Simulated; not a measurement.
`B[CH2][Zn][CH3]` + H–F → `[CH3][Zn][CH2]F` + BH₃  (substitution at a C–B bond)

Calculated with an electronic-structure code (gas phase, PBE0-D4/def2-TZVP geometries, no zero-point term in ΔE). CCSD(T)/CBS adds triple-zeta CCSD(T) − MP2 to the extrapolated MP2 energy (def2 sets, frozen cores). This one scheme is used for every species. DFT in def2-TZVPP. Scalar relativity is left out up to krypton. Each species was taken in one conformer, which may not be the lowest.

```
        level  ΔE (eV)
      ωB97X-V     1.67
HF/def2-TZVPP     1.47
 HF/CBS(def2)     1.47
MP2/CBS(def2)     2.02
```

Task: What does CCSD(T)/CBS give? (Estimate.)

Result: the program gave: +1.89 eV. The listed levels differ from it by -0.22, -0.42, -0.42, 0.13 eV.

Largest T1 diagnostic among the species: 0.013.

From PBE to PBE0 (25 % exact exchange), in def2-TZVPP and without D4, ΔE moves by +0.04 eV. In def2-TZVPP, CCSD(T) changes the Hartree–Fock value by +0.39 eV (the triples alone add +0.06 eV) and MP2 changes it by +0.53 eV.

CCSD(T)/CBS has its own doubt, a few kJ/mol, so smaller differences from it don't rank the levels.

Wall times of runs on species here (2 to 11 atoms): CCSD(T)/def2-TZVPP single point (2 runs), 0.25 to 0.85 s each on 2 threads; PBE0-D4/def2-TZVP relaxation (4 runs), 0.76 to 17 s each on 2 to 4 threads. They ran on Intel Xeon 6975P-C or Intel Xeon Platinum 8488C (where recorded). Some hosts were shared, so the times are rough. The program was a development build.
